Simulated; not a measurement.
Results of a calculation; reference values are marked as such.
Kinetic energies: the exact non-interacting value of the Kohn-Sham orbitals and orbital-free approximations, in hartree. Species: Cu [Ar] 3d10 4s1; At2+ [Hg] 6p3; P4+ [Ne] 3s1; Am [Rn] 5f7 7s2. Code: a radial shooting solver on a logarithmic mesh with Libxc functionals. Model: non-relativistic Kohn-Sham, PBE, spin-polarised, spherical densities, point nucleus. Every spin shell is full or empty, so the densities are truly spherical. Functionals are evaluated on that one density, not self-consistently.

| functional | Cu | At2+ | P4+ | Am |
|---|---|---|---|---|
| exact | 1639.11 | 21265.0 | 336.633 | 27694.9 |
| Thomas-Fermi | 1533.3 | 20305 | 311.73 | 26490 |
| von Weizsacker | 818.53 | 7375.8 | 211.76 | 9252.5 |
| TF + vW/9 | 1624.3 | 21125 | 335.26 | 27518 |
| TF + vW/5 | 1697.0 | 21780 | 354.08 | 28340 |
| APBEK | 1638.3 | 21278 | 337.87 | 27712 |
| revAPBEK | 1642.3 | 21306 | 339.16 | 27746 |
| Perdew 92 | 1624.4 | 21126 | 335.31 | 27520 |
| Pearson | 1617.1 | 21093 | 331.24 | 27480 |
| LKT | 2026.6 | 24575 | 444.99 | 31830 |
| PG1 | 1946.1 | 23844 | 424.95 | 30913 |
| DePristo-Kress | 1635.5 | 21225 | 337.22 | 27643 |

Time and hardware: 4 timed runs behind this took 0.1 to 0.31 s of wall time each, on one thread (processor not recorded).
